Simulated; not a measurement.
Species: neutral einsteinium. Configuration: [Rn] 5f10 7s2 7p1 (not the ground configuration).

All-electron calculation, Dirac Kohn-Sham, BLYP, spin-unpolarised, spherical densities, point nucleus; open shells are shared between the two j in proportion to 2j + 1. Program: a radial shooting solver on a logarithmic mesh with Libxc functionals.

Energy parts (Ry):
part                        energy
total                  -68016.5630
kinetic                 87548.1907
electron-nucleus      -179493.1540
Hartree                 25031.7526
exchange-correlation    -1103.3522

Orbitals (lengths in bohr, moments of r in powers of bohr; r(max) is where P^2 peaks; r(90%) holds 90 % of the orbital's charge):
| orbital | occ. | eigenvalue (Ry) | r(90%) | <r^2> | r(max) | <r> | small-component weight |
|---|---|---|---|---|---|---|---|
| 1s1/2 | 2 | -10215.61 | 0.0227 | 0.0002104 | 0.007033 | 0.01216 | 1.52e-01 |
| 2s1/2 | 2 | -1963.380 | 0.0800 | 0.003063 | 0.04315 | 0.05020 | 3.64e-02 |
| 2p1/2 | 2 | -1896.506 | 0.0688 | 0.002075 | 0.03011 | 0.04023 | 3.65e-02 |
| 2p3/2 | 4 | -1487.933 | 0.0838 | 0.003233 | 0.04002 | 0.05148 | 2.98e-02 |
| 3s1/2 | 2 | -507.2380 | 0.194 | 0.01990 | 0.1224 | 0.1313 | 1.26e-02 |
| 3p1/2 | 2 | -477.0507 | 0.187 | 0.01775 | 0.1128 | 0.1228 | 1.26e-02 |
| 3p3/2 | 4 | -381.0887 | 0.214 | 0.02379 | 0.1323 | 0.1430 | 1.06e-02 |
| 3d3/2 | 4 | -335.1337 | 0.191 | 0.01768 | 0.1011 | 0.1227 | 1.05e-02 |
| 3d5/2 | 6 | -316.5889 | 0.198 | 0.01926 | 0.1062 | 0.1285 | 1.00e-02 |
| 4s1/2 | 2 | -134.9214 | 0.406 | 0.09093 | 0.2716 | 0.2835 | 4.71e-03 |
| 4p1/2 | 2 | -121.0748 | 0.407 | 0.08994 | 0.2670 | 0.2808 | 4.60e-03 |
| 4p3/2 | 4 | -95.14202 | 0.461 | 0.1159 | 0.3039 | 0.3193 | 3.84e-03 |
| 4d3/2 | 4 | -73.69850 | 0.463 | 0.1131 | 0.2906 | 0.3133 | 3.63e-03 |
| 4d5/2 | 6 | -69.07870 | 0.479 | 0.1210 | 0.3008 | 0.3244 | 3.45e-03 |
| 4f5/2 | 6 | -40.82129 | 0.473 | 0.1101 | 0.2515 | 0.3076 | 3.11e-03 |
| 4f7/2 | 8 | -39.54643 | 0.480 | 0.1137 | 0.2559 | 0.3129 | 3.04e-03 |
| 5s1/2 | 2 | -31.27264 | 0.814 | 0.3733 | 0.5536 | 0.5776 | 1.63e-03 |
| 5p1/2 | 2 | -25.61666 | 0.847 | 0.3991 | 0.5657 | 0.5959 | 1.52e-03 |
| 5p3/2 | 4 | -18.94733 | 0.962 | 0.5145 | 0.6394 | 0.6769 | 1.23e-03 |
| 5d3/2 | 4 | -10.77203 | 1.08 | 0.6242 | 0.6780 | 0.7413 | 1.02e-03 |
| 5d5/2 | 6 | -9.78266 | 1.12 | 0.6717 | 0.7011 | 0.7690 | 9.57e-04 |
| 5f5/2 | 4.28571 | -0.89727 | 1.74 | 1.455 | 0.8348 | 1.091 | 5.13e-04 |
| 5f7/2 | 5.71429 | -0.75842 | 1.81 | 1.564 | 0.8521 | 1.128 | 4.87e-04 |
| 6s1/2 | 2 | -4.72131 | 1.80 | 1.792 | 1.159 | 1.266 | 4.00e-04 |
| 6p1/2 | 2 | -3.02887 | 2.03 | 2.229 | 1.254 | 1.407 | 3.21e-04 |
| 6p3/2 | 4 | -1.96117 | 2.43 | 3.156 | 1.464 | 1.672 | 2.26e-04 |
| 7s1/2 | 2 | -0.44332 | 5.12 | 13.79 | 2.983 | 3.491 | 4.91e-05 |
| 7p1/2 | 0.333333 | -0.18335 | 6.95 | 24.52 | 3.773 | 4.615 | 2.66e-05 |
| 7p3/2 | 0.666667 | -0.11416 | 8.62 | 37.53 | 4.638 | 5.702 | 1.73e-05 |

The highest occupied level is 7p3/2 at -1.553 eV. The density falls to 0.001 e/bohr^3 at r = 5.35 bohr. Summed over all electrons, <r^2> = 110.7 bohr^2, which gives a Langevin (diamagnetic) susceptibility term of -87.7 x 10^-6 cm^3/mol.

The calculation behind this took 0.31 s on one thread (processor not recorded).
